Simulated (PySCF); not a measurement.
Co(Cp)2 (C₁₀H₁₀Co), SMILES [Co+2].c1cc[cH-]c1.c1cc[cH-]c1 (of its parts, which are bonded in the computed structure), neutral, multiplicity 2.

Geometry optimised at PBE0-D3(BJ)/def2-SVP. A frequency run showed that this geometry is not a minimum. The multiplicity is an assumed one; no other spin state was optimised. The isomer is the one that the SMILES or the coordinates give; other isomers of the formula were not compared.

All values below come from PySCF with TDA-PBE/def2-SVP.

Vertical excitations. The molecule is in vacuum.

Computed excitation energies, oscillator strengths and character:
```tsv
state	energy (eV)	λ (nm)	f	main pairs
root 1	0.46	2717	0.000	α HOMO→LUMO 99 %
root 2	1.84	674	0.000	α HOMO−1→LUMO 47 %, β HOMO→LUMO 52 %
root 3	1.91	648	0.000	α HOMO−2→LUMO 41 %, β HOMO−1→LUMO 58 %
root 4	2.19	566	0.000	α HOMO−3→LUMO 40 %, β HOMO−2→LUMO 55 %
root 5	2.49	498	0.000	α HOMO−2→LUMO 16 %, β HOMO→LUMO+1 77 %
root 6	2.50	495	0.000	α HOMO−1→LUMO 24 %, β HOMO−1→LUMO+1 58 %, β HOMO→LUMO 15 %
```
Unrestricted roots are not spin-pure.
